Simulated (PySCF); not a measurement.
Telling isomers of C8H9F apart by NMR

PySCF 2.14.0 with density-fitted response routines calculation with PBE0/pcSseg-1 with gauge-including orbitals and geometry: GFN2-xTB; rapidly exchanging positions averaged, one conformer, non-relativistic Hamiltonian, no solvent model.

References, each an isolated molecule treated in the same way: 1H (31.72 ppm) and 13C (186.93 ppm) vs TMS. Splittings of carbon signals by F and P are missing where no couplings were computed. Where no couplings were computed, multiplicities follow the n + 1 count of equivalent neighbours, and m marks all less simple cases (inequivalent or close neighbours, rings, F or P nearby). Shifts are as computed. Against solution values, carbons near 30 ppm lie about +3 ppm off and those near 130 ppm about +5 ppm. Of 1309 compounds with measured shifts, 239 miss one by over three times the rms of a fit or turn the order of signals round; such compounds aren't used in these exercises.

(1) Tabulate the signals of `C#CC/C(=C/F)CC=C`, `FC/C=C\C#CC1CC1`, `C=C(F)C(=C)C#CCC` and their relative energies.

(2) What is the quickest way to tell FC/C=C\C#CC1CC1 from C=C(F)C(=C)C#CCC?

(3) What is the quickest way to tell C#CC/C(=C/F)CC=C from FC/C=C\C#CC1CC1?

(4) What is the quickest way to tell C#CC/C(=C/F)CC=C from C=C(F)C(=C)C#CCC?

## Answers

(1) 
```json
{"SMILES": "C#CC/C(=C/F)CC=C", "carbon types": "2×C 3×CH 3×CH2", "δC": "154.5, 145.6, 125.5, 124.2, 87.0, 75.4, 35.8, 20.6", "δH": "6.88 (m, 1H), 5.87 (m, 1H), 5.56 (m, 1H), 5.42 (m, 1H), 3.31 (d, 2H), 2.85 (d, 2H), 1.40 (t, 1H)", "E rel. (kcal/mol)": "13.4"}
{"SMILES": "FC/C=C\\C#CC1CC1", "carbon types": "2×C 3×CH 3×CH2", "δC": "146.3, 116.9, 115.0, 85.8, 78.4, 12.9, 3.5", "δH": "6.33 (m, 1H), 5.82 (m, 1H), 5.49 (m, 2H), 1.51 (m, 1H), 0.92 (m, 2H), 0.72 (m, 2H)", "E rel. (kcal/mol)": "9.2"}
{"SMILES": "C=C(F)C(=C)C#CCC", "carbon types": "4×C 3×CH2 1×CH3", "δC": "173.3, 130.1, 129.6, 104.1, 101.1, 83.5, 16.4, 16.3", "δH": "6.12 (m, 1H), 5.90 (m, 1H), 5.38 (m, 1H), 5.16 (m, 1H), 2.55 (q, 2H), 1.29 (t, 3H)", "E rel. (kcal/mol)": "0.0"}
```

Energies are electronic energies at PBE0/pcSseg-1 on these geometries, without zero-point or thermal terms, each for the one conformer computed, which needn't be the lowest.

(2) Count the carbon signals: 7 against 8. The first has an alkene CH at 146.3 ppm, the second a methyl carbon (CH3) at 16.4 ppm. Their most deshielded carbons lie at 146.3 and 173.3 ppm.

(3) Count the carbon signals: 8 against 7. The first has a terminal alkyne carbon (CH) at 75.4 ppm, the second a three-membered-ring carbon (CH) at 3.5 ppm. Their most deshielded carbons lie at 154.5 and 146.3 ppm. In the proton spectra the most deshielded non-exchanging signals are 6.88 (m, 1H) and 6.33 (m, 1H).

(4) Both give the same number of carbon signals, but DEPT or the intensities differ. The first has an alkene CH at 154.5 ppm, the second a methyl carbon (CH3) at 16.4 ppm. Their most deshielded carbons lie at 154.5 and 173.3 ppm. In the proton spectra the most deshielded non-exchanging signals are 6.88 (m, 1H) and 6.12 (m, 1H).

Cost: 3 timed runs behind this (PBE0/pcSseg-1 NMR shielding; inputs of 18 atoms) needed 32 to 60 s of wall time each, on one thread of various Arm Neoverse processors. The hosts were shared with other jobs, which can slow a run.
